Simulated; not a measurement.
Br II, configuration [Ar] 3d10 4s1 4p4 4d1 (not the ground configuration). Method: scalar-relativistic Kohn-Sham, BLYP, spin-polarised, spherical densities, finite nucleus; open shells are filled with parallel spins first; Fermi nuclear charge, rms radius 4.1629 fm; computed with a radial shooting solver on a logarithmic mesh with Libxc functionals.

Normalised radial functions P(r) = r R(r), r in bohr:

```
   r/bohr * 3p down, o 5s up, + 4d up (the largest magnitude, 1.4, reaches the edge; | marks zero, & curves that meet)
 0.002976                             &
 0.004001                             &
 0.005336                             &o
 0.007117                             &o
 0.009569                             +&
  0.01276                             +&
  0.01716                             +o*
  0.02289                             +o *
  0.03077                             +o   *
  0.04104                             +o      *
  0.05518                             &          *
  0.07359                            o+             *
  0.09815                           o |+             *
    0.132                           o |+           *
    0.176                            o| +   *
   0.2366                       *     o  +
   0.3156          *                  | o +
   0.4243  *                          |  o+
    0.566   *                         | o+
   0.7609          *                o +
    1.015                   *    o +  |
    1.354                       +o *  |
     1.82                    +       &|
    2.427                  +          *    o
    3.263                   +         *         o
    4.353                     +       *         o
    5.852                        +    *      o
    7.805                           + *  o
    10.49                            +*o
       14                             &
```

3p down: eigenvalue -189.71 eV, 1 radial node at r = 0.207 bohr, <r> = 0.564 bohr, 90 % of the charge inside 0.860 bohr. 5s up (empty): eigenvalue -7.003 eV, 4 radial nodes at r = 0.0547, 0.223, 0.653, 1.91 bohr, <r> = 4.36 bohr, 90 % of the charge inside 6.34 bohr. 4d up: eigenvalue -5.625 eV, 1 radial node at r = 0.790 bohr, <r> = 3.35 bohr, 90 % of the charge inside 5.35 bohr.

Time and hardware: the calculation behind this took 0.17 s (wall time) on one thread (processor not recorded).
